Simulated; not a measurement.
```yaml
crystal:
  periodic: [false, false, false]
  atoms:
    - {symbol: Mo, position_ang: [-0.001531, -0.003054, -0.427268]}
    - {symbol: C, position_ang: [2.904940, 0.129022, 2.503472]}
    - {symbol: H, position_ang: [2.272200, -0.032712, 4.470689]}
    - {symbol: H, position_ang: [3.810526, 1.990756, 2.231275]}
    - {symbol: H, position_ang: [4.317096, -1.352171, 2.108962]}
    - {symbol: C, position_ang: [3.437562, -0.085709, -2.461034]}
    - {symbol: H, position_ang: [4.857838, 1.368204, -2.030584]}
    - {symbol: H, position_ang: [2.758180, 0.190871, -4.423413]}
    - {symbol: H, position_ang: [4.324866, -1.967790, -2.336890]}
    - {symbol: C, position_ang: [-1.555534, 2.450855, 2.507390]}
    - {symbol: H, position_ang: [-1.089126, 1.988101, 4.473238]}
    - {symbol: H, position_ang: [-3.621345, 2.296363, 2.244162]}
    - {symbol: H, position_ang: [-0.987929, 4.415887, 2.107301]}
    - {symbol: C, position_ang: [-1.648794, 3.020779, -2.455018]}
    - {symbol: H, position_ang: [-0.429253, 4.708651, -2.352277]}
    - {symbol: H, position_ang: [-3.602610, 3.562399, -2.003200]}
    - {symbol: H, position_ang: [-1.583918, 2.284522, -4.415275]}
    - {symbol: C, position_ang: [-1.331242, -2.569808, 2.522475]}
    - {symbol: H, position_ang: [-3.320198, -3.059865, 2.138251]}
    - {symbol: H, position_ang: [-1.148907, -1.930057, 4.485664]}
    - {symbol: H, position_ang: [-0.167791, -4.283018, 2.254500]}
    - {symbol: C, position_ang: [-1.807423, -2.947190, -2.436961]}
    - {symbol: H, position_ang: [-1.290391, -4.907407, -1.983580]}
    - {symbol: H, position_ang: [-1.218508, -2.526733, -4.402886]}
    - {symbol: H, position_ang: [-3.878690, -2.740876, -2.318953]}
basis:
  gaussian: {orbitals: def2-SVP}
hamiltonian: {xc: {name: PBEsol}}
scf: {omitted_lower_state_checks: [starts]}
```

```sh
$ dft run in.yaml --threads 4 --pin off --events-out ev --progress --plain --max-ram 4787MiB
```

Output, abridged:

```
Functional definition: PBEsol
2295 factors; their error is unknown
mean field evaluation 1: about -8180.1401 eV, gradient 1.3e2 eV
mean field evaluation 2: about -6951.7361 eV, gradient 3.9e2 eV
mean field evaluation 4: about -7547.0655 eV, gradient 2.5e2 eV
mean field evaluation 8: about -8239.3280 eV, gradient 9.5e0 eV
mean field evaluation 16: about -8239.8423 eV, gradient 2.4e-5 eV
mean field -8239.84234164 eV, -302.8086208895 hartree, gradient 2.4e-5 eV, S^2 0.000000; 0 other end points of the search recorded, 0 dependent functions left out
reference -8239.84244692 eV, -302.8086247583 hartree; 34, 34 occupied and 171, 171 virtual orbitals, 2295 factors
Total energy: -8239.84244692 eV, -302.8086247583 hartree
Checks for a lower state left out: starts
```

In this input the coordinates are in bohr but typed as ångström. The calculation finished and met its thresholds. The result belongs to that input, not to the species as meant.

In the def2 sets Mo takes a core potential; there is no spin–orbit coupling.

Time and hardware: the calculation behind this (25 atoms in its input) took 2.5 s of wall time on 4 threads of Arm Neoverse V2. The host was shared, and the program was a development build.
